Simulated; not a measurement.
Results of a calculation; reference values are marked as such.
Species: Ag I. Configuration: [Ar] 3d10 4s2 4p5.75 4d10 5s1 5p0.25 (fractional occupations, a model configuration).

Level of theory: scalar-relativistic Kohn-Sham, BLYP, spin-polarised, spherical densities, point nucleus; open shells are filled with parallel spins first (spin-orbit coupling, left out, can overturn this in heavy ions) (a radial shooting solver on a logarithmic mesh with Libxc functionals).

Energy parts (eV):
| part | energy |
|---|---|
| total | -144658.157 |
| kinetic | 150292.863 |
| electron-nucleus | -349568.891 |
| Hartree | 58687.622 |
| exchange-correlation | -4069.751 |

Orbitals (lengths in bohr, moments of r in powers of bohr):
| orbital | occ. | eigenvalue (eV) | <1/r> |
|---|---|---|---|
| 1s up | 1 | -25337.16 | 49.44 |
| 1s down | 1 | -25337.08 | 49.44 |
| 2s up | 1 | -3732.297 | 11.23 |
| 2s down | 1 | -3732.254 | 11.23 |
| 2p up | 3 | -3348.334 | 10.85 |
| 2p down | 3 | -3348.268 | 10.85 |
| 3s up | 1 | -685.6341 | 3.943 |
| 3s down | 1 | -685.5554 | 3.943 |
| 3p up | 3 | -559.5483 | 3.757 |
| 3p down | 3 | -559.4617 | 3.757 |
| 3d up | 5 | -360.6017 | 3.530 |
| 3d down | 5 | -360.5162 | 3.531 |
| 4s up | 1 | -96.8763 | 1.517 |
| 4s down | 1 | -96.5645 | 1.517 |
| 4p up | 3 | -60.2952 | 1.362 |
| 4p down | 2.75 | -59.9910 | 1.362 |
| 4d up | 5 | -8.9148 | 0.9800 |
| 4d down | 5 | -8.5529 | 0.9843 |
| 5s up | 1 | -5.3432 | 0.4196 |
| 5s down | 0 | -4.7238 | 0.4159 |
| 5p up | 0.25 | -1.2877 | 0.2695 |

The highest occupied level is 5p up at -1.288 eV. The configuration is held as typed, so some empty levels lie below it. Summed over all electrons, <r^2> = 53.13 bohr^2, which gives a Langevin (diamagnetic) susceptibility term of -42.1 x 10^-6 cm^3/mol.

Run on one thread of a shared host, so times are rough (Arm Neoverse N1): 0.33 s of CPU time, 0.33 s wall, 15 iterations on 2725 mesh points.
